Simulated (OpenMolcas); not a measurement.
# Pa4+: effect of the metal basis and ligand basis

Pa4+ with 8 ligands (fluoride) in square antiprismatic coordination (D4d) at 2.32 Å, a polar angle of 64.2° against the regular 57.3°. A charge of +0.5 e stands 2.6 Å behind each ligand.

```json
{
 "Program": "OpenMolcas",
 "Method": "CASSCF",
 "Spin-orbit coupling": "RASSI with atomic mean-field integrals over the reference wave functions"
}
```

Fixed: active space 1 electron in 7 orbitals (5f), DKH2 Hamiltonian.

Energies in cm-1 above the lowest state or level, χT in cm3 K/mol.

```csv
Run,Metal basis,Ligand basis,Ground state,First state of that spin,First gap with spin-orbit (degeneracies),Width of lowest J,χT at 300 K,Cost
A,ANO-RCC-VDZP,ANO-RCC-VDZP,2S+1 = 2,788.4,"1389 (2, 2)",2773,0.494,roughly 120 core-seconds
B,ANO-RCC-VTZP,ANO-RCC-VTZP,2S+1 = 2,721.7,"1415 (2, 2)",2804,0.492,roughly 12 core-minutes
```

Against A, the width of the lowest J multiplet changes by +1.1 % in B.

Costs are those of the RASSCF and RASSI steps.

No measured value stands beside these numbers; the geometry was imposed, not optimised, and the real ion may take another.

A state without a sure symmetry label is named by its multiplicity alone.

Hardware for the timed runs behind this: one thread of Arm Neoverse V1. The hosts were shared with other jobs.
